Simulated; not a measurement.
# Molecular dynamics of BrH + C2H2

Input:

```yaml
crystal:
  periodic: [false, false, false]
  atoms:
    - { symbol: Br, position_ang: [0.018287, -0.263357, -3.076569] }
    - { symbol: H, position_ang: [0.025877, -0.149682, -1.671288] }
    - { symbol: C, position_ang: [-0.559359, 0.332988, 1.150226] }
    - { symbol: C, position_ang: [0.537396, -0.127336, 1.215168] }
    - { symbol: H, position_ang: [-1.541075, 0.745921, 1.10106] }
    - { symbol: H, position_ang: [1.518874, -0.538434, 1.281403] }
basis:
  gaussian: { orbitals: def2-SVP }
hamiltonian:
  xc: hf
md:
  timestep: 0.5
  n_steps: 250
  ensemble: nve
  temperature: 100.0
  initial_velocities: maxwell_boltzmann
  seed: 111809
scf:
  lower_state_search: "off"
```

Command:

```bash
$ dft run input.yaml --threads 1 --pin off --max-ram 2048MiB --backend cpu --events-out ev --progress --plain --runs-dir out
```

It starts from a relaxed structure.

Output, in part (one step line in 3, the closing report, with atoms numbered from 0):

```
md step     0: t =     0.00 fs  T =   100.0 K  F+E_penalty+E_count = -72095.19880244 eV  E_kin = 0.051704 eV  conserved = -72095.14709844 eV  (24 SCF iters)
md step     3: t =     1.50 fs  T =    66.4 K  F+E_penalty+E_count = -72095.18099278 eV  E_kin = 0.034322 eV  conserved = -72095.14667030 eV  (19 SCF iters)
md step     6: t =     3.00 fs  T =    49.2 K  F+E_penalty+E_count = -72095.17197796 eV  E_kin = 0.025442 eV  conserved = -72095.14653551 eV  (16 SCF iters)
md step     9: t =     4.50 fs  T =    78.4 K  F+E_penalty+E_count = -72095.18752916 eV  E_kin = 0.040560 eV  conserved = -72095.14696878 eV  (19 SCF iters)
md step    12: t =     6.00 fs  T =    70.4 K  F+E_penalty+E_count = -72095.18316313 eV  E_kin = 0.036398 eV  conserved = -72095.14676511 eV  (20 SCF iters)
md step    15: t =     7.50 fs  T =    59.8 K  F+E_penalty+E_count = -72095.17759909 eV  E_kin = 0.030934 eV  conserved = -72095.14666485 eV  (19 SCF iters)
md step    18: t =     9.00 fs  T =    68.1 K  F+E_penalty+E_count = -72095.18211093 eV  E_kin = 0.035208 eV  conserved = -72095.14690270 eV  (16 SCF iters)
md step    21: t =    10.50 fs  T =    52.6 K  F+E_penalty+E_count = -72095.17388088 eV  E_kin = 0.027220 eV  conserved = -72095.14666105 eV  (17 SCF iters)
md step    24: t =    12.00 fs  T =    56.6 K  F+E_penalty+E_count = -72095.17595460 eV  E_kin = 0.029279 eV  conserved = -72095.14667604 eV  (16 SCF iters)
md step    27: t =    13.50 fs  T =    75.0 K  F+E_penalty+E_count = -72095.18576119 eV  E_kin = 0.038800 eV  conserved = -72095.14696150 eV  (17 SCF iters)
md step    30: t =    15.00 fs  T =    54.7 K  F+E_penalty+E_count = -72095.17495246 eV  E_kin = 0.028286 eV  conserved = -72095.14666694 eV  (16 SCF iters)
md step    33: t =    16.50 fs  T =    56.1 K  F+E_penalty+E_count = -72095.17559870 eV  E_kin = 0.028988 eV  conserved = -72095.14661026 eV  (19 SCF iters)
md step    36: t =    18.00 fs  T =    85.2 K  F+E_penalty+E_count = -72095.19111624 eV  E_kin = 0.044056 eV  conserved = -72095.14706053 eV  (19 SCF iters)
md step    39: t =    19.50 fs  T =    58.0 K  F+E_penalty+E_count = -72095.17667628 eV  E_kin = 0.029998 eV  conserved = -72095.14667866 eV  (16 SCF iters)
md step    42: t =    21.00 fs  T =    46.9 K  F+E_penalty+E_count = -72095.17080414 eV  E_kin = 0.024263 eV  conserved = -72095.14654090 eV  (20 SCF iters)
md step    45: t =    22.50 fs  T =    80.0 K  F+E_penalty+E_count = -72095.18839283 eV  E_kin = 0.041385 eV  conserved = -72095.14700816 eV  (20 SCF iters)
md step    48: t =    24.00 fs  T =    65.0 K  F+E_penalty+E_count = -72095.18042700 eV  E_kin = 0.033617 eV  conserved = -72095.14680987 eV  (20 SCF iters)
md step    51: t =    25.50 fs  T =    39.0 K  F+E_penalty+E_count = -72095.16670238 eV  E_kin = 0.020141 eV  conserved = -72095.14656187 eV  (17 SCF iters)
md step    54: t =    27.00 fs  T =    52.3 K  F+E_penalty+E_count = -72095.17390626 eV  E_kin = 0.027037 eV  conserved = -72095.14686888 eV  (18 SCF iters)
md step    57: t =    28.50 fs  T =    49.9 K  F+E_penalty+E_count = -72095.17256333 eV  E_kin = 0.025826 eV  conserved = -72095.14673748 eV  (19 SCF iters)
md step    60: t =    30.00 fs  T =    50.2 K  F+E_penalty+E_count = -72095.17263039 eV  E_kin = 0.025933 eV  conserved = -72095.14669741 eV  (19 SCF iters)
md step    63: t =    31.50 fs  T =    59.2 K  F+E_penalty+E_count = -72095.17754613 eV  E_kin = 0.030617 eV  conserved = -72095.14692898 eV  (16 SCF iters)
md step    66: t =    33.00 fs  T =    37.5 K  F+E_penalty+E_count = -72095.16603499 eV  E_kin = 0.019376 eV  conserved = -72095.14665943 eV  (16 SCF iters)
md step    69: t =    34.50 fs  T =    41.1 K  F+E_penalty+E_count = -72095.16785822 eV  E_kin = 0.021248 eV  conserved = -72095.14661020 eV  (16 SCF iters)
md step    72: t =    36.00 fs  T =    74.1 K  F+E_penalty+E_count = -72095.18533913 eV  E_kin = 0.038291 eV  conserved = -72095.14704818 eV  (17 SCF iters)
md step    75: t =    37.50 fs  T =    51.8 K  F+E_penalty+E_count = -72095.17350880 eV  E_kin = 0.026788 eV  conserved = -72095.14672109 eV  (17 SCF iters)
md step    78: t =    39.00 fs  T =    35.2 K  F+E_penalty+E_count = -72095.16473374 eV  E_kin = 0.018192 eV  conserved = -72095.14654200 eV  (19 SCF iters)
md step    81: t =    40.50 fs  T =    62.5 K  F+E_penalty+E_count = -72095.17923621 eV  E_kin = 0.032307 eV  conserved = -72095.14692944 eV  (19 SCF iters)
md step    84: t =    42.00 fs  T =    56.5 K  F+E_penalty+E_count = -72095.17606513 eV  E_kin = 0.029224 eV  conserved = -72095.14684072 eV  (16 SCF iters)
md step    87: t =    43.50 fs  T =    35.7 K  F+E_penalty+E_count = -72095.16501799 eV  E_kin = 0.018452 eV  conserved = -72095.14656581 eV  (19 SCF iters)
md step    90: t =    45.00 fs  T =    52.8 K  F+E_penalty+E_count = -72095.17416343 eV  E_kin = 0.027277 eV  conserved = -72095.14688672 eV  (18 SCF iters)
md step    93: t =    46.50 fs  T =    49.3 K  F+E_penalty+E_count = -72095.17232025 eV  E_kin = 0.025508 eV  conserved = -72095.14681246 eV  (19 SCF iters)
md step    96: t =    48.00 fs  T =    35.1 K  F+E_penalty+E_count = -72095.16478633 eV  E_kin = 0.018149 eV  conserved = -72095.14663712 eV  (15 SCF iters)
md step    99: t =    49.50 fs  T =    43.4 K  F+E_penalty+E_count = -72095.16929002 eV  E_kin = 0.022430 eV  conserved = -72095.14685962 eV  (16 SCF iters)
md step   102: t =    51.00 fs  T =    36.1 K  F+E_penalty+E_count = -72095.16538523 eV  E_kin = 0.018670 eV  conserved = -72095.14671505 eV  (18 SCF iters)
md step   105: t =    52.50 fs  T =    41.4 K  F+E_penalty+E_count = -72095.16804635 eV  E_kin = 0.021392 eV  conserved = -72095.14665464 eV  (20 SCF iters)
md step   108: t =    54.00 fs  T =    64.4 K  F+E_penalty+E_count = -72095.18032842 eV  E_kin = 0.033314 eV  conserved = -72095.14701473 eV  (16 SCF iters)
md step   111: t =    55.50 fs  T =    39.1 K  F+E_penalty+E_count = -72095.16689991 eV  E_kin = 0.020206 eV  conserved = -72095.14669372 eV  (16 SCF iters)
md step   114: t =    57.00 fs  T =    28.3 K  F+E_penalty+E_count = -72095.16117286 eV  E_kin = 0.014651 eV  conserved = -72095.14652206 eV  (15 SCF iters)
md step   117: t =    58.50 fs  T =    66.3 K  F+E_penalty+E_count = -72095.18123966 eV  E_kin = 0.034267 eV  conserved = -72095.14697273 eV  (17 SCF iters)
md step   120: t =    60.00 fs  T =    62.0 K  F+E_penalty+E_count = -72095.17892814 eV  E_kin = 0.032053 eV  conserved = -72095.14687496 eV  (17 SCF iters)
md step   123: t =    61.50 fs  T =    34.4 K  F+E_penalty+E_count = -72095.16435472 eV  E_kin = 0.017805 eV  conserved = -72095.14655002 eV  (19 SCF iters)
md step   126: t =    63.00 fs  T =    47.7 K  F+E_penalty+E_count = -72095.17153144 eV  E_kin = 0.024677 eV  conserved = -72095.14685464 eV  (19 SCF iters)
md step   129: t =    64.50 fs  T =    48.3 K  F+E_penalty+E_count = -72095.17177021 eV  E_kin = 0.024977 eV  conserved = -72095.14679355 eV  (16 SCF iters)
md step   132: t =    66.00 fs  T =    41.3 K  F+E_penalty+E_count = -72095.16803504 eV  E_kin = 0.021361 eV  conserved = -72095.14667426 eV  (19 SCF iters)
md step   135: t =    67.50 fs  T =    49.5 K  F+E_penalty+E_count = -72095.17246470 eV  E_kin = 0.025596 eV  conserved = -72095.14686867 eV  (19 SCF iters)
md step   138: t =    69.00 fs  T =    39.0 K  F+E_penalty+E_count = -72095.16687699 eV  E_kin = 0.020146 eV  conserved = -72095.14673104 eV  (19 SCF iters)
md step   141: t =    70.50 fs  T =    37.1 K  F+E_penalty+E_count = -72095.16585947 eV  E_kin = 0.019206 eV  conserved = -72095.14665338 eV  (17 SCF iters)
md step   144: t =    72.00 fs  T =    55.6 K  F+E_penalty+E_count = -72095.17569885 eV  E_kin = 0.028766 eV  conserved = -72095.14693332 eV  (17 SCF iters)
md step   147: t =    73.50 fs  T =    41.6 K  F+E_penalty+E_count = -72095.16821721 eV  E_kin = 0.021497 eV  conserved = -72095.14672017 eV  (20 SCF iters)
md step   150: t =    75.00 fs  T =    36.6 K  F+E_penalty+E_count = -72095.16550501 eV  E_kin = 0.018934 eV  conserved = -72095.14657094 eV  (19 SCF iters)
md step   153: t =    76.50 fs  T =    67.8 K  F+E_penalty+E_count = -72095.18201510 eV  E_kin = 0.035047 eV  conserved = -72095.14696797 eV  (16 SCF iters)
md step   156: t =    78.00 fs  T =    56.9 K  F+E_penalty+E_count = -72095.17628218 eV  E_kin = 0.029439 eV  conserved = -72095.14684288 eV  (16 SCF iters)
md step   159: t =    79.50 fs  T =    32.3 K  F+E_penalty+E_count = -72095.16323508 eV  E_kin = 0.016724 eV  conserved = -72095.14651083 eV  (16 SCF iters)
md step   162: t =    81.00 fs  T =    58.3 K  F+E_penalty+E_count = -72095.17704981 eV  E_kin = 0.030156 eV  conserved = -72095.14689332 eV  (17 SCF iters)
md step   165: t =    82.50 fs  T =    62.4 K  F+E_penalty+E_count = -72095.17911063 eV  E_kin = 0.032241 eV  conserved = -72095.14686992 eV  (17 SCF iters)
md step   168: t =    84.00 fs  T =    41.8 K  F+E_penalty+E_count = -72095.16823254 eV  E_kin = 0.021599 eV  conserved = -72095.14663402 eV  (20 SCF iters)
md step   171: t =    85.50 fs  T =    43.4 K  F+E_penalty+E_count = -72095.16924767 eV  E_kin = 0.022440 eV  conserved = -72095.14680789 eV  (20 SCF iters)
md step   174: t =    87.00 fs  T =    39.0 K  F+E_penalty+E_count = -72095.16691963 eV  E_kin = 0.020175 eV  conserved = -72095.14674483 eV  (16 SCF iters)
md step   177: t =    88.50 fs  T =    41.6 K  F+E_penalty+E_count = -72095.16816576 eV  E_kin = 0.021511 eV  conserved = -72095.14665474 eV  (16 SCF iters)
md step   180: t =    90.00 fs  T =    61.9 K  F+E_penalty+E_count = -72095.17898680 eV  E_kin = 0.032011 eV  conserved = -72095.14697549 eV  (19 SCF iters)
md step   183: t =    91.50 fs  T =    41.5 K  F+E_penalty+E_count = -72095.16819099 eV  E_kin = 0.021465 eV  conserved = -72095.14672587 eV  (19 SCF iters)
md step   186: t =    93.00 fs  T =    30.2 K  F+E_penalty+E_count = -72095.16214306 eV  E_kin = 0.015605 eV  conserved = -72095.14653820 eV  (16 SCF iters)
md step   189: t =    94.50 fs  T =    63.5 K  F+E_penalty+E_count = -72095.17980408 eV  E_kin = 0.032835 eV  conserved = -72095.14696904 eV  (17 SCF iters)
md step   192: t =    96.00 fs  T =    56.6 K  F+E_penalty+E_count = -72095.17610348 eV  E_kin = 0.029263 eV  conserved = -72095.14684030 eV  (20 SCF iters)
md step   195: t =    97.50 fs  T =    35.1 K  F+E_penalty+E_count = -72095.16467364 eV  E_kin = 0.018144 eV  conserved = -72095.14652942 eV  (19 SCF iters)
md step   198: t =    99.00 fs  T =    58.7 K  F+E_penalty+E_count = -72095.17726977 eV  E_kin = 0.030366 eV  conserved = -72095.14690369 eV  (16 SCF iters)
md step   201: t =   100.50 fs  T =    56.9 K  F+E_penalty+E_count = -72095.17626097 eV  E_kin = 0.029412 eV  conserved = -72095.14684930 eV  (16 SCF iters)
md step   204: t =   102.00 fs  T =    35.5 K  F+E_penalty+E_count = -72095.16492798 eV  E_kin = 0.018337 eV  conserved = -72095.14659072 eV  (17 SCF iters)
md step   207: t =   103.50 fs  T =    47.4 K  F+E_penalty+E_count = -72095.17129598 eV  E_kin = 0.024488 eV  conserved = -72095.14680843 eV  (17 SCF iters)
md step   210: t =   105.00 fs  T =    51.5 K  F+E_penalty+E_count = -72095.17348687 eV  E_kin = 0.026633 eV  conserved = -72095.14685415 eV  (17 SCF iters)
md step   213: t =   106.50 fs  T =    40.8 K  F+E_penalty+E_count = -72095.16773702 eV  E_kin = 0.021095 eV  conserved = -72095.14664247 eV  (20 SCF iters)
md step   216: t =   108.00 fs  T =    49.7 K  F+E_penalty+E_count = -72095.17262455 eV  E_kin = 0.025715 eV  conserved = -72095.14690947 eV  (19 SCF iters)
md step   219: t =   109.50 fs  T =    33.7 K  F+E_penalty+E_count = -72095.16414409 eV  E_kin = 0.017429 eV  conserved = -72095.14671504 eV  (14 SCF iters)
md step   222: t =   111.00 fs  T =    29.9 K  F+E_penalty+E_count = -72095.16201619 eV  E_kin = 0.015464 eV  conserved = -72095.14655262 eV  (16 SCF iters)
md step   225: t =   112.50 fs  T =    66.2 K  F+E_penalty+E_count = -72095.18122709 eV  E_kin = 0.034236 eV  conserved = -72095.14699134 eV  (19 SCF iters)
md step   228: t =   114.00 fs  T =    54.8 K  F+E_penalty+E_count = -72095.17518558 eV  E_kin = 0.028315 eV  conserved = -72095.14687070 eV  (20 SCF iters)
md step   231: t =   115.50 fs  T =    24.0 K  F+E_penalty+E_count = -72095.15888002 eV  E_kin = 0.012429 eV  conserved = -72095.14645105 eV  (17 SCF iters)
md step   234: t =   117.00 fs  T =    55.0 K  F+E_penalty+E_count = -72095.17534205 eV  E_kin = 0.028450 eV  conserved = -72095.14689159 eV  (17 SCF iters)
md step   237: t =   118.50 fs  T =    64.0 K  F+E_penalty+E_count = -72095.18002450 eV  E_kin = 0.033103 eV  conserved = -72095.14692117 eV  (20 SCF iters)
md step   240: t =   120.00 fs  T =    38.7 K  F+E_penalty+E_count = -72095.16657616 eV  E_kin = 0.020000 eV  conserved = -72095.14657604 eV  (20 SCF iters)
md step   243: t =   121.50 fs  T =    47.5 K  F+E_penalty+E_count = -72095.17137918 eV  E_kin = 0.024581 eV  conserved = -72095.14679787 eV  (15 SCF iters)
md step   246: t =   123.00 fs  T =    50.5 K  F+E_penalty+E_count = -72095.17299001 eV  E_kin = 0.026121 eV  conserved = -72095.14686867 eV  (16 SCF iters)
md step   249: t =   124.50 fs  T =    37.3 K  F+E_penalty+E_count = -72095.16585191 eV  E_kin = 0.019262 eV  conserved = -72095.14659020 eV  (17 SCF iters)
md step   250: t =   125.00 fs  T =    41.1 K  F+E_penalty+E_count = -72095.16791348 eV  E_kin = 0.021251 eV  conserved = -72095.14666204 eV  (17 SCF iters)
Total energy: -72095.16791348 eV, -2649.4485529603 hartree
Atom 0 at     0.019256    -0.258494    -3.015495 Å, force    -0.003985    -0.019209    -0.244523 eV/Å
Atom 1 at     0.111135    -0.185929    -1.617588 Å, force    -0.015031     0.022262     0.168789 eV/Å
Atom 2 at    -0.559533     0.331762     0.996966 Å, force     0.259092    -0.213136    -0.128044 eV/Å
Atom 3 at     0.527221    -0.149498     0.991737 Å, force    -0.653940     0.275879     0.128091 eV/Å
Atom 4 at    -1.535079     0.724990     0.965735 Å, force    -0.548694     0.314418     0.058539 eV/Å
Atom 5 at     1.474148    -0.588103     1.010263 Å, force     0.962558    -0.380214     0.017148 eV/Å
Dipole moment:     0.001677     0.013444     0.324341 e Å
```

The run went to its last step. The conserved energy stayed within 0.11 meV per atom of its start (net change 0.073 meV per atom), so the integration is sound. Over the second half the temperature averaged 0.47 of the 100 K drawn at the start: a run that starts near a minimum puts about half its kinetic energy into the potential. A run of 0.12 ps of so small a system gives no equilibrium averages.

The same pairs are bonded in the first frame and the last. Pairs count as bonded within 1.25 times the sum of covalent radii (0.12 Å more for H–H).

Last frame:

```xyz
6
Properties=species:S:1:pos:R:3
Br 0.019 -0.259 -3.015
H 0.111 -0.186 -1.618
C -0.559 0.332 0.997
C 0.527 -0.149 0.992
H -1.535 0.725 0.966
H 1.474 -0.588 1.010
```

The run took 6.1 min on 1 thread of Arm Neoverse N1, with other jobs on the host, peak memory 0.13 GiB.
